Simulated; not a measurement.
# What each rung costs, and what it gives

Saddle point of C2H10OSi, singlet (C₂H₈Si (CC[SiH3]) + H₂O → SiH₄O ([OH][SiH3]) + C₂H₆ (CC); bonds formed: Si1–O8, C2–H7; bonds broken: Si1–C2, H7–O8), PBE0-D4/def2-TZVP structure:

```
14
angstrom
Si -0.6795 0.7789 1.0188
C -0.1630 -0.7997 -0.4265
C 0.4489 -0.2171 -1.6894
H -1.2506 1.4187 -0.2142
H -0.1699 2.0294 1.6803
H -1.8167 0.1981 1.7661
H 0.5439 -0.5937 0.7878
O 0.7145 -0.1753 1.8831
H 0.2635 -1.8010 -0.2408
H -1.2319 -1.0005 -0.5449
H -0.0058 0.7449 -1.9389
H 1.5243 -0.0520 -1.5749
H 0.3142 -0.8763 -2.5510
H 1.5081 0.3458 2.0445
```

Barriers are electronic and count from the start structure reached by relaxing down the imaginary mode.

Computed with an electronic-structure code (basis: as named in each row); correlated methods freeze the cores. B3LYP uses VWN-RPA correlation. Extrapolation: Hartree–Fock as exp(−7.88 √X), correlation as X^−2.97.

Times are rough, for one single point on 8 threads of a shared host (Arm Neoverse V1).

The estimate by CCSD(T) at an estimated basis limit (MP2 extrapolated from triple and quadruple zeta, plus CCSD(T) − MP2 in triple zeta) is 2.179 eV.

```csv
method,basis,time (s),barrier (eV),method less estimate
HF,STO-3G,under 1,3.926,1.746
PBE-D4,STO-3G,under 1,1.630,-0.549
SPW92,def2-SVP,under 1,1.356,-0.823
B3LYP-D4,6-31G,under 1,2.290,0.110
PBE-D4,def2-SVP,under 1,1.766,-0.414
PBE0-D4,def2-SVP,under 1,1.990,-0.189
SPW92,def2-TZVPP,under 1,1.432,-0.748
PBE-D4,def2-TZVPP,1,1.818,-0.361
BLYP-D4,def2-TZVPP,1,2.020,-0.159
B3LYP-D4,def2-TZVPP,2,2.143,-0.036
BHLYP-D4,def2-TZVPP,2,2.354,0.174
PBE0-D4,def2-TZVPP,2,1.998,-0.182
CAM-B3LYP-D4,def2-TZVPP,2,2.158,-0.022
wB97M-V,def2-SVP,2,2.060,-0.119
r2SCAN-D4,def2-TZVPP,3,1.939,-0.240
r2SCAN0-D4,def2-TZVPP,3,2.061,-0.118
CCSD(T),def2-SVP,3,2.386,0.207
B2PLYP,def2-TZVPP,3,2.182,0.003
RPA on PBE,def2-TZVPP,3,2.187,0.008
PBE-QIDH,def2-TZVPP,4,2.106,-0.073
wB97X-V,def2-TZVPP,4,2.155,-0.024
wB97M-V,def2-TZVPP,5,2.099,-0.080
B97M-V,def2-TZVPP,6,2.141,-0.039
MP2,def2-QZVPP,16,2.088,-0.092
CCSD(T),def2-TZVPP,100,2.196,0.017
```

All methods are single points on the PBE0-D4 structures.

T1 diagnostic: at most 0.011.

Labels in which every atom is bracketed show which atoms are joined, not bond orders.
